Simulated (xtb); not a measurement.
xtb input:

```bash
xtb mol.xyz --gfn 2 --sp --chrg 1 --uhf 0
```
mol.xyz:
```
1

Au     0.00000000     0.00000000     0.00000000
```

Which total energy does the run end on?

-3.27267 Eh (GFN2-xTB).
